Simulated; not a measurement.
Reactions of CH8AlClSi2, SMILES `[AlH2][SiH]([SiH3])CCl`.

Isolated molecules relaxed with PBE0-D4/def2-TZVP; ΔE leaves out vibrations. CCSD(T)/CBS adds triple-zeta CCSD(T) − MP2 to the extrapolated MP2 energy (def2 sets, frozen cores). This one scheme is used for every species. Functionals use def2-TZVPP. For Se outer-core shells are correlated without core-valence functions, which leaves a few kJ/mol of doubt a bond. Scalar relativity is left out up to krypton. Each species was taken in one conformer, which may not be the lowest. Close contacts that the SMILES don't draw, and that count in the energies: Cl···Al 2.56 Å in `[AlH2][SiH]([SiH3])CCl`.

| reaction | CCSD/CBS(def2) (kcal/mol) | HF/CBS(def2) (kcal/mol) | r2SCAN-D4 (kcal/mol) |
| --- | --- | --- | --- |
| `[AlH2][SiH]([SiH3])CCl` + `[SiH3][SiH2]S` → `S[SiH2][SiH2]CCl` + `[AlH2][SiH2][SiH3]` | 3.6 | 0.4 | 4.8 |
| `[AlH2][SiH]([SiH3])CCl` + BH₃ → `[AlH2][SiH2][SiH3]` + `BCCl` | -1.0 | -5.2 | -0.9 |
| `[AlH2][SiH]([SiH3])CCl` + `N=C[SeH]` → `[AlH2]/[N]=C\[SeH]` + `[SiH3][SiH2]CCl` | -17.0 | -23.2 | -16.7 |
| `[AlH2][SiH]([SiH3])CCl` + `OP[SiH3]` → `O[P]([AlH2])[SiH3]` + `[SiH3][SiH2]CCl` | -3.8 | -6.6 | -3.1 |
| `[AlH2][SiH]([SiH3])CCl` + `COCN` → `CO[CH2][AlH2]` + `N[SiH]([SiH3])CCl` | -11.1 | -15.0 | -7.4 |
| `[AlH2][SiH]([SiH3])CCl` + CH₃SH → `C[S][AlH2]` + `[SiH3][SiH2]CCl` | -21.1 | -25.9 | -19.5 |
| `[AlH2][SiH]([SiH3])CCl` + `[CH3][Al]([NH2])[OH]` → `[CH3][Al]([NH2])[AlH2]` + `O[SiH]([SiH3])CCl` | 17.6 | 12.2 | 20.4 |
| `[AlH2][SiH]([SiH3])CCl` + `NC#C[SiH3]` → `[AlH2][NH]C#C[SiH3]` + `[SiH3][SiH2]CCl` | -20.2 | -26.2 | -17.5 |
| `[AlH2][SiH]([SiH3])CCl` + `NC(O)(F)F` → `O[C](F)(F)[AlH2]` + `N[SiH]([SiH3])CCl` | -4.8 | -6.4 | -0.5 |
| `[AlH2][SiH]([SiH3])CCl` + `N[SiH2]P` → `N[SiH]([AlH2])[SiH3]` + `P[SiH2]CCl` | 7.8 | 5.4 | 9.0 |

Question: Give the CCSD(T)/CBS values in the same order. (An estimate is asked.)

Answer: the program gave: 4.4, 0.2, -16.0, -3.3, -9.7, -20.2, 18.7, -19.1, -3.7, 8.5 kcal/mol.

Largest T1 diagnostic: 0.014, for `O[P]([AlH2])[SiH3]`.

Wall times of runs on species here (4 to 13 atoms): PBE0-D4/def2-TZVPP single point (26 runs), 0.35 to 6 s each on 2 to 4 threads; r2SCAN-D4/def2-TZVPP single point (26 runs), 0.65 to 9.5 s each on 2 to 4 threads; PBE0-D4/def2-TZVP relaxation (26 runs), 2 to 96 s each on 2 to 4 threads; CCSD(T)/def2-TZVPP single point (26 runs), 0.85 s to 9.9 min each on 2 to 4 threads, plus one NVIDIA H100 GPU for 2 of the runs; PBE0-D4/def2-TZVP vibrational analysis (20 runs), 3.5 s to 3.7 min each on 2 to 4 threads. They ran on various AMD EPYC, Arm Neoverse and Intel Xeon processors (where recorded). Some hosts and some GPUs were shared, and the program was a development build.
